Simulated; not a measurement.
Consider the redistribution: `[OH][Al]([Cl])[Br]` + `COB(C)Br` → `C[O][Al]([OH])[Br]` + `CB(Cl)Br`.

Computed with an electronic-structure code on PBE0-D4/def2-TZVP structures; ΔE is electronic, products minus reactants. CCSD(T)/CBS adds triple-zeta CCSD(T) − MP2 to the extrapolated MP2 energy (def2 sets, frozen cores). Functionals use def2-TZVPP. HSE06 is defined as in plane-wave codes. For Br outer-core shells are correlated without core-valence functions, which leaves a few kJ/mol of doubt a bond. Scalar relativity is left out up to krypton. One conformer a species, not always the lowest.

Problem. Is it downhill or uphill in electronic energy at CCSD(T)/CBS, and by how much? (Best estimate.)

Solution. The program gave: Uphill: ΔE = +86.8 kJ/mol.

Problem. What do these levels give: r2SCAN-D4, r2SCAN0-D4, BHLYP-D4, ωB97X-V, ωB97M-V, PBE-QIDH, HSE06, CAM-B3LYP, RPA@PBE/def2-TZVPP, CCSD(T)/def2-TZVPP, HF/CBS(def2), MP2/CBS(def2)? (Best estimate.)

Solution. The calculation gave: r2SCAN-D4 85.3, r2SCAN0-D4 87.2, BHLYP-D4 88.3, ωB97X-V 85.5, ωB97M-V 86.6, PBE-QIDH 86.2, HSE06 86.1, CAM-B3LYP 86.6, RPA@PBE/def2-TZVPP 80.6, CCSD(T)/def2-TZVPP 84.5, HF/CBS(def2) 91.7, MP2/CBS(def2) 84.4 kJ/mol.

Largest T1 diagnostic among the species: 0.011.

From PBE to PBE0 (25 % exact exchange), in def2-TZVPP and without D4, ΔE moves by +3.2 kJ/mol. Leaving LDA and LC-ωPBE aside and taking each functional with its dispersion term where it has one, the values, not all of them listed here, spread over 6.5 kJ/mol, from BLYP-D4 to BHLYP-D4. LDA lies +5.1 kJ/mol from PBE without D4.

Wall-clock times of runs on species here (5 to 11 atoms): BLYP-D4/def2-TZVPP single point (4 runs), 1.6 to 4 s each; r2SCAN-D4/def2-TZVPP single point (4 runs), 3.4 to 10 s each; B97M-V/def2-TZVPP single point (4 runs), 6.5 to 19 s each; PBE0-D4/def2-TZVP vibrational analysis (4 runs), 1.9 to 5.1 min each. They ran on 2 to 4 threads of Intel Xeon at 2.6 GHz (where recorded). Some hosts were shared, and the program was a development build.
